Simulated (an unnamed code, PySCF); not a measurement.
Dimer: GeH4 (SMILES [GeH4]) (first 5 atoms) with CH4S (SMILES CS); geometry from B3LYP-D3(BJ)/def2-TZVP.
(charge 0, multiplicity 1):
| atom | x (Å) | y (Å) | z (Å) |
|---|---|---|---|
| Ge | 0.0000 | 0.1343 | 0.1620 |
| H | -1.5239 | 0.2853 | 0.2258 |
| H | 0.4184 | -1.2362 | 0.7158 |
| H | 0.6810 | 1.2449 | 0.9731 |
| H | 0.4596 | 0.2324 | -1.3049 |
| C | 1.0585 | -0.2982 | 3.9916 |
| S | -0.7525 | -0.2258 | 3.8086 |
| H | 1.5285 | -0.6974 | 3.0951 |
| H | 1.3895 | 0.7292 | 4.1330 |
| H | 1.3438 | -0.8838 | 4.8628 |
| H | -0.9536 | -1.5404 | 3.6226 |

Monomers are frozen at their geometry in the pair; levels with a basis set take the counterpoise correction.

Frozen-core correlation. Filled d and f shells under p-block atoms count as core. CBS(a, b) extrapolates the correlation energy as X⁻³ and adds the Hartree–Fock energy of set b.

The values were computed with the unnamed code (Gaussian basis) for Hartree–Fock, density functionals and correlated methods; PySCF for the dispersion terms.

PBE/def2-TZVPPD gives -0.63 kcal/mol for the interaction energy.

Question: How do the other levels lie against it? Give each less PBE: PBE-D3(BJ)/def2-TZVPPD, r2SCAN/def2-TZVPPD, B3LYP/def2-TZVPPD, wB97M-V/def2-TZVPPD, B2PLYP/def2-TZVPPD, MP2/CBS(def2-TZVPPD, def2-QZVPPD), MP2/CBS(def2-TZVPPD, def2-QZVPPD) + ΔCCSD(T)/def2-SVPD.

Answer: PBE-D3(BJ)/def2-TZVPPD -1.54; r2SCAN/def2-TZVPPD -0.64; B3LYP/def2-TZVPPD 1.11; wB97M-V/def2-TZVPPD -1.42; B2PLYP/def2-TZVPPD 0.20; MP2/CBS(def2-TZVPPD, def2-QZVPPD) -1.47; MP2/CBS(def2-TZVPPD, def2-QZVPPD) + ΔCCSD(T)/def2-SVPD -1.34 kcal/mol. 2 of 7 lie above PBE; the widest gap is to PBE-D3(BJ)/def2-TZVPPD.

The unnamed code is a first-principles code.
